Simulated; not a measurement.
Single points on Cu(AsH3)(SMe) (CH₆AsCuS).

```yaml
crystal:
  periodic: [false, false, false]
  atoms:
    - {symbol: Cu, position_ang: [0.288851, -0.707983, 0.133285]}
    - {symbol: As, position_ang: [0.322374, -0.783912, 2.424945]}
    - {symbol: H, position_ang: [1.107909, 0.237013, 3.216724]}
    - {symbol: H, position_ang: [0.867993, -2.012596, 3.115276]}
    - {symbol: H, position_ang: [-0.960754, -0.680599, 3.218159]}
    - {symbol: S, position_ang: [0.298654, -0.735583, -2.014610]}
    - {symbol: C, position_ang: [-0.374721, 0.910432, -2.436266]}
    - {symbol: H, position_ang: [-1.401646, 1.051428, -2.066426]}
    - {symbol: H, position_ang: [-0.401398, 0.990432, -3.533733]}
    - {symbol: H, position_ang: [0.252747, 1.731366, -2.057374]}
basis:
  gaussian: {orbitals: STO-3G}
hamiltonian: {xc: hf}
scf: {omitted_lower_state_checks: [starts]}
output: {orbitals: {seedname: orbitals}}
```

```sh
$ dft run in.yaml --threads 4 --pin off --events-out ev --progress --plain --max-ram 3916MiB
```

Output, abridged:

```
Functional definition: HF
591 factors; integrals over basis functions are off by at most 5.7e-4 eV
mean field evaluation 1: about -115449.6187 eV, gradient 4.0e2 eV
mean field evaluation 2: about -115451.8430 eV, gradient 4.0e2 eV
mean field evaluation 4: about -115126.9843 eV, gradient 2.4e2 eV
mean field evaluation 8: about -116006.0107 eV, gradient 4.4e1 eV
mean field evaluation 16: about -116015.6897 eV, gradient 5.1e-1 eV
mean field evaluation 32: about -116018.1663 eV, gradient 8.9e0 eV
mean field -116019.33743581 eV, -4263.6320100347 hartree, gradient 5.7e-6 eV, S^2 0.000000; 0 other end points of the search recorded, 0 dependent functions left out
reference -116019.33743581 eV, -4263.6320100347 hartree; 45, 45 occupied and 11, 11 virtual orbitals, 591 factors
Total energy: -116019.33743581 eV, -4263.6320100347 hartree
Checks for a lower state left out: starts
```

Run time 0.7 s (4 threads of Arm Neoverse V1 on a shared host).

Geometry: PBE0-D4/def2-SVP.
